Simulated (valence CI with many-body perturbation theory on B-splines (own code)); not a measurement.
**Rn LXXX: input, log and results**

Computed by configuration interaction combined with many-body perturbation theory (CI+MBPT): five valence electrons over a frozen Dirac-Fock core [He], radial functions for each j: 5 s, 5 p, 4 d, 2 f, with the one-electron correlation potential Σ1 (screened to all orders), the two-electron term Σ2, the three-electron term Σ3, Breit, model QED; selected single and double excitations, second order for the rest, scaled by the run's own slope (own B-spline code, finite nucleus).

Command, and the settings that its task file holds:

```sh
python run_cv.py task.json out
```

```
atom Rn  Z=86  mass_number=222  rms_radius_fm=5.6915
core [He]
valence 2s2 2p3
avg = 1
basis = S
breit = 1
cap = 20000
capref = 1200
cscale = 1
de = 0.0
dress = 0
eps = 2e-08
extrap = 1
h = 0.27
hh = 1
l2 = 3
lcore = 6
maxit = 60
n2 = 5
natural = 1
nlev = 30
nno = [2, 2, 2, 1, 0]
nroot = 26
nsp = [3, 3, 2, 1, 0]
pt2 = 1
qed = 1
rpa = 1
s1 = 1
s2 = 1
s3 = 1
screen = 1
tol = 2e-05
whole = 1
```

It took 15 s on 1 thread of Arm Neoverse V1, on a shared host.

Log. The first blocks belong to the next ion, which gives the ionisation energy. Fields: 2J, parity (1 odd), roots, reference size, generating configurations, candidates as configurations/state functions, variational space P, stored matrix elements, Davidson steps; e2 is the range of second-order energies in hartree. The first line gives the box (bohr), its intervals, the orbitals and the steps of their self-consistent field. Window is the range of levels sought, series limit the energy at which the first omitted orbital would enter, core excitation an estimate of the first excitation out of the core, left out the lowest levels not solved, and shifts from estimates the range by which levels moved from their first estimate, all in cm⁻¹.

```
rmax 0.7 intervals 51 orbitals 27 references ['2s2 2p3', '2s 2p4', '2p5'] scf 2 t 0.3
2J=0 par=0 roots 2 ref 28 generators 3 cand 672/918 P 534/753 nnz 0 it 0
2J=0 par=0 roots 2 ref 28 generators 4 cand 164/193 P 588/821 nnz 0 it 0
   second order: generators 4 cand 110/125 e2 -0.00000 -0.00000
reference levels 502, estimated 314, window 122890018 1/cm; series limit 155037673, core excitation 662717094
2J=3 par=1 roots 12 ref 87 generators 9 cand 2707/18524 P 1262/5205 nnz 2.4e+06 it 5
2J=3 par=1 roots 12 ref 87 generators 13 cand 3191/25081 P 2911/16730 nnz 2.1e+07 it 7
   second order: generators 20 cand 2040/16436 e2 -0.00003 -0.00000
2J=5 par=1 roots 6 ref 72 generators 6 cand 2986/25632 P 1012/4291 nnz 1.8e+06 it 5
2J=5 par=1 roots 6 ref 72 generators 9 cand 3117/27827 P 2678/16750 nnz 2.2e+07 it 5
   second order: generators 14 cand 1775/17166 e2 -0.00004 -0.00000
2J=1 par=1 roots 8 ref 58 generators 7 cand 2485/10902 P 1342/4000 nnz 1.3e+06 it 5
2J=1 par=1 roots 8 ref 58 generators 11 cand 2839/13844 P 2873/10882 nnz 8.4e+06 it 5
   second order: generators 19 cand 1901/9978 e2 -0.00002 -0.00000
2J=5 par=0 roots 8 ref 60 generators 8 cand 3241/26595 P 1042/4003 nnz 1.6e+06 it 5
2J=5 par=0 roots 8 ref 60 generators 10 cand 3239/28298 P 2877/17840 nnz 2.4e+07 it 7
   second order: generators 19 cand 2048/19396 e2 -0.00003 -0.00000
2J=1 par=0 roots 9 ref 53 generators 9 cand 2894/13545 P 1422/3999 nnz 1.3e+06 it 4
2J=1 par=0 roots 9 ref 53 generators 11 cand 2679/13104 P 3001/11419 nnz 9e+06 it 5
   second order: generators 19 cand 1433/7850 e2 -0.00003 -0.00000
2J=3 par=0 roots 11 ref 72 generators 8 cand 3166/23282 P 1207/4902 nnz 2.2e+06 it 5
2J=3 par=0 roots 11 ref 72 generators 10 cand 3111/24123 P 3061/17981 nnz 2.3e+07 it 9
   second order: generators 18 cand 1678/14327 e2 -0.00004 -0.00000
2J=7 par=1 roots 2 ref 44 generators 3 cand 1901/16928 P 955/4000 nnz 1.7e+06 it 5
2J=7 par=1 roots 2 ref 44 generators 4 cand 1907/18110 P 1842/10896 nnz 1.2e+07 it 5
   second order: generators 8 cand 1687/15504 e2 -0.00003 -0.00002
2J=7 par=0 roots 2 ref 27 generators 3 cand 1846/16999 P 931/3992 nnz 1.6e+06 it 4
2J=7 par=0 roots 2 ref 27 generators 3 cand 1585/15518 P 1821/11576 nnz 1.4e+07 it 5
   second order: generators 6 cand 1265/12504 e2 -0.00002 -0.00001
2J=9 par=0 roots 1 ref 8 generators 1 cand 605/5427 P 896/3991 nnz 2e+06 it 4
2J=9 par=0 roots 1 ref 8 generators 1 cand 352/3939 P 1081/5647 nnz 4.5e+06 it 4
   second order: generators 3 cand 549/4668 e2 -0.00001 -0.00001
2J=9 par=1 roots 1 ref 17 generators 1 cand 656/5488 P 824/3980 nnz 2e+06 it 4
2J=9 par=1 roots 1 ref 17 generators 2 cand 738/6346 P 1062/5854 nnz 4.7e+06 it 4
   second order: generators 3 cand 578/4616 e2 -0.00001 -0.00001
left out: unestimated 158223874, estimated 129524771, shifts from estimates -56 to 137
operators 0.1
```

The Davidson iterations converged.

No measured spectrum was set against this ion. As an estimate, large intervals hold to a few tenths of a per cent, small ones and those within an open d or f shell to about a per cent.

| Property | Result |
| --- | --- |
| Valence energy | -4833.827 hartree |
| Ionisation energy | 22997 eV (NIST: 22990 ± 140 eV (theoretical)) |
| Reference configurations for the orbitals | 2s2 2p3, 2s 2p4, 2p5 |
| Radial orbitals | 27 |
| Box radius | 0.7296 bohr |
| Largest variational space | 17981 |
| Lowest levels | (2s^2 2p1/2^2 2p3/2) J=3/2 0.0, (2s^2 2p1/2 2p3/2^2) J=3/2 2833.3, (2s^2 2p1/2 2p3/2^2) J=5/2 2855.7, (2s^2 2p1/2 2p3/2^2) J=1/2 2924.5, (2s 2p1/2^2 2p3/2^2) J=5/2 3277.3, (2s 2p1/2^2 2p3/2^2) J=1/2 3409.4, (2s 2p1/2^2 2p3/2^2) J=3/2 3410.6, (2s^2 2p3/2^3) J=3/2 5766.7, (2s 2p1/2 2p3/2^3) J=3/2 [a] 6147.0, (2s 2p1/2 2p3/2^3) J=5/2 6190.6, (2s 2p1/2 2p3/2^3) J=1/2 6277.8, (2s 2p1/2 2p3/2^3) J=3/2 [b] 6283.2, (2p1/2^2 2p3/2^3) J=3/2 6772.9, (2s 2p3/2^4) J=1/2 9137.2 eV |

Levels are named by their leading jj configuration (3d3/2^4 stands for four electrons in 3d with j = 3/2), which in mixed levels can hold well under half, so a name can repeat and another be missing. Letters in brackets count levels of one name in rising energy.
